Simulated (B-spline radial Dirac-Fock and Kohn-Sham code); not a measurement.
Run log: Sg⁴⁺

ΔSCF core binding energies without Breit or QED terms, calculated with an atomic code on a B-spline grid. Keys: rel is the Hamiltonian (dirac, or spin-free x2c and nr, where L3 and M5 stand for the whole 2p and 3d shells), method is hf or an exchange,correlation pair (spin-unpolarised, also for the hole states), nuc the nuclear model, radius_factor scales its radius, rmax is the box in bohr, h the logarithmic mesh step, order the B-spline order, points the quadrature points per cell, c_factor scales the speed of light, and damp, ndamp, maxit and tol steer the iteration. The run stops when the commutator error falls below 10·tol·max(1, Z/10), or the numerical noise floor, and the energy has settled to about 1e-8 Ha; the virial ratio is −V/T.

Input (task.json):

```json
{"items": [{"Z": 106, "q": 4, "cfg": [[1, 0, 2], [2, 0, 2], [2, 1, 6], [3, 0, 2], [3, 1, 6], [3, 2, 10], [4, 0, 2], [4, 1, 6], [4, 2, 10], [4, 3, 14], [5, 0, 2], [5, 1, 6], [5, 2, 10], [5, 3, 14], [6, 0, 2], [6, 1, 6], [6, 2, 2]], "A": 269, "rrms": 5.9666, "do": "settings", "holes": ["K", "L3", "M5"],
  "settings": [{"rel": "dirac", "method": "hf", "nuc": "fermi", "radius_factor": 1.0, "rmax": 45.0, "h": 0.3, "order": 8, "points": 10, "c_factor": 1.0, "maxit": 60, "damp": 0.5, "ndamp": 3, "tol": 1e-08}]}]}
```

Command: `python xray2_run.py task.json out`

Ground-state iterations:

```
iter   energy (Ha)        error
   1   -40713.03192415  6.85e+00
   2   -40720.05521721  3.39e-01
   3   -40720.72082948  1.49e-01
   4   -40720.77760414  6.13e-02
   5   -40720.78543268  1.42e-02
   6   -40720.78612460  1.16e-03
   7   -40720.78613242  2.95e-04
   8   -40720.78613342  1.05e-04
   9   -40720.78613354  4.11e-06
  10   -40720.78613354  4.00e-07
```

The ground state converged in 10 iterations, with total energy -40720.78613 Ha, virial ratio 1.74210 and highest orbital energy -44.51 eV. ΔSCF binding energies: K (1s) 166014.6 eV, L3 (2p3/2) 24061.3 eV, M5 (3d5/2) 5353.8 eV.
